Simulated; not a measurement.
Geometry optimisation, RHF/def2-SVP.

Input:

```yaml
crystal:
  periodic: [false, false, false]
  atoms:
    - { symbol: Zr, position_ang: [0.0, 0.0, 0.0] }
    - { symbol: "N", position_ang: [0.0, 0.0, 2.56] }
    - { symbol: H, position_ang: [-0.877, -0.2713, 3.09] }
    - { symbol: H, position_ang: [0.877, 0.2713, 3.09] }
    - { symbol: O, position_ang: [1.952, 0.0, -0.6893] }
    - { symbol: H, position_ang: [2.2684, -0.9521, -0.806] }
    - { symbol: "N", position_ang: [-1.0409, 1.8034, -0.7359] }
    - { symbol: H, position_ang: [-2.061, 1.7482, -1.0186] }
    - { symbol: H, position_ang: [-0.5204, 2.7241, -0.8065] }
    - { symbol: "N", position_ang: [-1.0409, -1.8034, -0.7359] }
    - { symbol: H, position_ang: [-1.5759, -2.4197, -0.0595] }
    - { symbol: H, position_ang: [-1.0055, -2.0526, -1.7656] }
    - { symbol: O, position_ang: [-2.2491, 0.0072, 0.7473] }
    - { symbol: H, position_ang: [-2.796, -0.6214, 0.1765] }
    - { symbol: H, position_ang: [-1.4112, 0.0045, 1.9994] }
basis:
  gaussian: { orbitals: def2-SVP }
hamiltonian:
  xc: hf
relax:
  f_tol: 0.15
  max_steps: 25
  restrain:
    - { distance: [0, 12], at: 2.07, k: 30.0 }
    - { distance: [14, 1], at: 1.06, k: 30.0 }
    - { distance: [0, 1], at: 3.41, k: 30.0 }
    - { distance: [14, 12], at: 2.21, k: 30.0 }
```

Command:

```bash
$ dft run input.yaml --threads 4 --pin off --max-ram 5120MiB --backend cpu --events-out ev --progress --plain --runs-dir out
```

**Question.** Where does it end, and by what steps?

**Answer.** The run ended unconverged. The restraints hold the end off the free minimum; the threshold counts their pulls, which the force column leaves out. Restrained pairs: Zr1–O13 (2.37 → 2.04 Å), N2–H15 (1.52 → 1.03 Å), Zr1–N2 (2.56 → 3.40 Å), O13–H15 (1.51 → 2.21 Å). After 24 steps the energy has fallen by 7.115 eV (the restraints' own energy left out); H11 moved furthest, 2.42 Å.

| step | energy less start (eV) | largest force component (eV/Å) | accepted |
| --- | --- | --- | --- |
| 0 | 0.0000 | 3.806 | yes |
| 1 | -0.3207 | 4.702 | yes |
| 2 | -1.3060 | 5.611 | yes |
| 3 | -2.9623 | 3.986 | yes |
| 4 | -4.5136 | 2.876 | yes |
| 5 | -5.4322 | 2.806 | yes |
| 6 | -5.9480 | 1.922 | yes |
| 7 | -6.2956 | 1.041 | yes |
| 8 | -6.5541 | 0.814 | yes |
| 9 | -6.7278 | 0.879 | yes |
| 10 | -6.8587 | 1.096 | yes |
| 11 | -6.9370 | 1.084 | yes |
| 12 | -6.9900 | 1.098 | yes |
| 13 | -7.0195 | 1.090 | yes |
| 14 | -7.0104 | 1.350 | no |
| 15 | -7.0328 | 1.031 | yes |
| 16 | -7.0397 | 1.100 | yes |
| 17 | -7.0373 | 1.233 | yes |
| 18 | -7.0468 | 1.323 | yes |
| 19 | -7.0903 | 0.948 | yes |
| 20 | -7.0895 | 0.935 | no |
| 21 | -7.0982 | 0.939 | yes |
| 22 | -7.1059 | 0.958 | yes |
| 23 | -7.1037 | 0.911 | no |
| 24 | -7.1145 | 0.932 | yes |

```xyz
15
Properties=species:S:1:pos:R:3
Zr -0.672 -0.375 -0.321
N 0.079 0.526 2.873
H 0.547 -0.033 3.564
H 0.060 1.473 3.210
O 1.209 -0.829 -0.185
H 2.045 -0.904 0.238
N -0.892 1.589 -0.912
H -1.743 2.126 -0.877
H -0.190 2.146 -1.371
N -1.297 -1.637 -1.822
H -2.204 -1.655 -2.263
H -0.680 -2.244 -2.339
O -2.056 -0.688 1.141
H -2.794 -1.252 1.307
H -0.891 0.195 2.802
```

Run time: 29 s on 4 threads of Intel(R) Xeon(R) 6975P-C (Granite Rapids), with other jobs on the host, peak memory 0.42 GiB.
